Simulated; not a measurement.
# Swapping F for Br on C: the HOMO–LUMO gap

On one C centre, n of the F ligands are replaced by Br. The HOMO–LUMO gap y in eV at wB97X-V/def2-TZVPP. Shapes, held fixed at every level: PBE0-D4/def2-TZVP. Programs: an electronic-structure code.

```
molecule  n  y (eV)
     CF4  0   19.96
   CBrF3  1   13.07
  CBr2F2  2       ?
   CBr3F  3   10.71
```

Fit y = c + s·n to the known rows and predict CBr2F2.


1. Means of the 3 rows: n = 1.33333, y = 14.580.
2. Σ(Δn)² = 4.6667, Σ(Δn·Δy) = -13.12, so the slope is -13.12/4.6667 = -2.8114.
3. Intercept: 14.580 − (-2.8114) × 1.33333 = 18.329. The largest residual of the fit is 2.45.
4. CBr2F2: 18.329 + (-2.8114) × 2 = 12.71 eV.

The run gave 11.54 eV, so the prediction is off by +1.17 eV, within the scatter of the fit. The step per swap changes from -6.89 to -0.83 eV along the series, so a line misses the bend. Other levels give for CBr2F2: PBE-D4/def2-TZVPP 4.61; r2SCAN0-D4/def2-TZVPP 7.18; wB97M-V/def2-TZVPP 11.28 eV. Orbital gaps aren't excitation energies, and the LUMO depends on the basis. Relativity is left out for Br unless named.

Timing: 16 timed runs behind this (inputs of 5 atoms) took 1.1 to 13 s of wall time each (median 4.1 s), on 2 to 4 threads of Arm Neoverse V2 or Intel Xeon at 2.6 GHz (where recorded). Some hosts were shared, and the program was a development build.
